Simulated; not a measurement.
Species: Eu2+. Configuration: [Xe] 4f6 5f1 (not the ground configuration). Calculated with a radial shooting solver on a logarithmic mesh with Libxc functionals: Dirac Kohn-Sham, PBE, spin-unpolarised, spherical densities, point nucleus; open shells fill j = l - 1/2 first.

Spin-orbit splittings of the eigenvalues, e(l+1/2) - e(l-1/2), with zeta = 2 splitting/(2l+1) and mean radii in bohr:

| shell | occ. | splitting (eV) | zeta (eV) | <r> j=l-1/2 | <r> j=l+1/2 |
|---|---|---|---|---|---|
| 2p | 6 | 648.0 | 432.0 | 0.07907 | 0.08580 |
| 3p | 6 | 132.1 | 88.05 | 0.2388 | 0.2517 |
| 3d | 10 | 28.73 | 11.49 | 0.2236 | 0.2276 |
| 4p | 6 | 29.24 | 19.49 | 0.5783 | 0.6074 |
| 4d | 10 | 5.266 | 2.106 | 0.6458 | 0.6561 |
| 4f | 6 | 0.6755 | 0.1930 | 0.8754 | 0.8862 |
| 5p | 6 | 4.196 | 2.797 | 1.501 | 1.585 |
| 5d | 0 | 0.4052 | 0.1621 | 2.211 | 2.250 |
| 5f | 1 | 0.009268 | 0.002648 | 5.685 | 5.698 |

The calculation behind this took 0.34 s of wall time on one thread (processor not recorded).
